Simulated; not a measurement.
Values are calculated unless marked as measured or tabulated.
All-electron atom: the berkelium ion Bk6+ in [Rn] 5f(5/2: 4, 7/2: 0) 7p(1/2: 1, 3/2: 0) (not the ground configuration).

Code: a radial shooting solver on a logarithmic mesh with Libxc functionals. Model: Dirac Kohn-Sham, relativistic LDA (MacDonald-Vosko exchange, VWN5 correlation), spin-unpolarised, spherical densities, finite nucleus; Fermi nuclear charge, rms radius 5.82 fm (estimated from 0.836 A^(1/3) + 0.57 fm).

Energy parts (eV):
total: -873262.79
kinetic: 1095487.22
electron-nucleus: -2272197.33
Hartree: 315026.18
exchange-correlation: -11578.86

Orbitals (lengths in bohr, moments of r in powers of bohr; <r^-3> diverges for s and p1/2):
\begin{tabular}{lrrr}
orbital & occ. & eigenvalue (eV) & <r^-3> \\ \hline
1s1/2 & 2 & -130724.9 & - \\
2s1/2 & 2 & -25017.84 & - \\
2p1/2 & 2 & -24208.79 & - \\
2p3/2 & 4 & -19296.57 & 42420 \\
3s1/2 & 2 & -6499.687 & - \\
3p1/2 & 2 & -6123.298 & - \\
3p3/2 & 4 & -4974.123 & 10780 \\
3d3/2 & 4 & -4377.464 & 1934 \\
3d5/2 & 6 & -4150.042 & 1443 \\
4s1/2 & 2 & -1776.872 & - \\
4p1/2 & 2 & -1602.874 & - \\
4p3/2 & 4 & -1294.576 & 2932 \\
4d3/2 & 4 & -1017.495 & 500.2 \\
4d5/2 & 6 & -961.5048 & 362.3 \\
4f5/2 & 6 & -594.8312 & 92.82 \\
4f7/2 & 8 & -579.5085 & 86.25 \\
5s1/2 & 2 & -476.9750 & - \\
5p1/2 & 2 & -405.9647 & - \\
5p3/2 & 4 & -326.9382 & 750.7 \\
5d3/2 & 4 & -221.7012 & 110.3 \\
5d5/2 & 6 & -209.5624 & 78.92 \\
5f5/2 & 4 & -92.1798 & 12.63 \\
5f7/2 & 0 & -90.1686 & 11.61 \\
6s1/2 & 2 & -136.6344 & - \\
6p1/2 & 2 & -113.0515 & - \\
6p3/2 & 4 & -96.2787 & 158.2 \\
7p1/2 & 1 & -48.9082 & - \\
7p3/2 & 0 & -44.2521 & 45.96 \\
\end{tabular}

The highest occupied level is 7p1/2 at -48.908 eV. The configuration is held as typed, so some empty levels lie below it. The electron density at the nucleus is 9.276e+06 e/bohr^3.

Time and hardware: the run behind this took 0.24 s of wall time on one thread (processor not recorded).
